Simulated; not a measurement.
Calculated with an electronic-structure code (gas phase, PBE0-D4/def2-TZVP geometries, no zero-point term in ΔE). CCSD(T)/CBS is the MP2 limit (def2-TZVPP, def2-QZVPP) plus CCSD(T) − MP2 in def2-TZVPP, frozen cores. Functionals use def2-TZVPP. HSE06 is defined as in plane-wave codes. For Ga outer-core shells are correlated without core-valence functions, which leaves a few kJ/mol of doubt a bond. Scalar relativity is left out up to krypton. One conformer a species, not always the lowest.

Consider the ligand exchange at a Ga–O bond: `[F][Ga-]1([Cl])[O]C=CC=[O+]1` + `CC(C)(C)O` → `CC(C)(C)[O][Ga]([F])[Cl]` + `O=C/C=C\O`.

(1) Is it downhill or uphill in electronic energy at CCSD(T)/CBS, and by how much? (Estimate.)

(2) What do these levels give: HSE06-D4, BHLYP-D4, ωB97M-V, PBE, BLYP, HSE06, CCSD/def2-SVP, HF/def2-TZVPP, SCS-MP2/def2-TZVPP, MP2/def2-QZVPP, HF/CBS(def2), MP2/CBS(def2)? (Best estimate.)

Largest T1 diagnostic among the species: 0.018.

## Answers

(1) The calculation gave: Uphill: ΔE = +109.8 kJ/mol.

(2) Computed: HSE06-D4 108.4, BHLYP-D4 126.3, ωB97M-V 111.0, PBE 90.5, BLYP 90.7, HSE06 107.8, CCSD/def2-SVP 113.3, HF/def2-TZVPP 148.5, SCS-MP2/def2-TZVPP 110.7, MP2/def2-QZVPP 105.1, HF/CBS(def2) 147.9, MP2/CBS(def2) 104.4 kJ/mol.

From r2SCAN to r2SCAN0 (25 % exact exchange), in def2-TZVPP and without D4, ΔE moves by +10.7 kJ/mol. Leaving LDA and LC-ωPBE aside and taking each functional with its dispersion term where it has one, the values, not all of them listed here, spread over 34.7 kJ/mol, from PBE-D4 to BHLYP-D4.

Wall times of runs on species here (9 to 11 atoms): HSE06-D4/def2-TZVPP single point, 2.2 s on 2 threads; PBE0-D4/def2-TZVP vibrational analysis (2 runs), 84 s to 4.3 min each on 2 threads, plus one NVIDIA H100 GPU for one of the runs. The processor was AMD EPYC 7R13 (where recorded). Some hosts and some GPUs were shared with other jobs. The program was a development build.
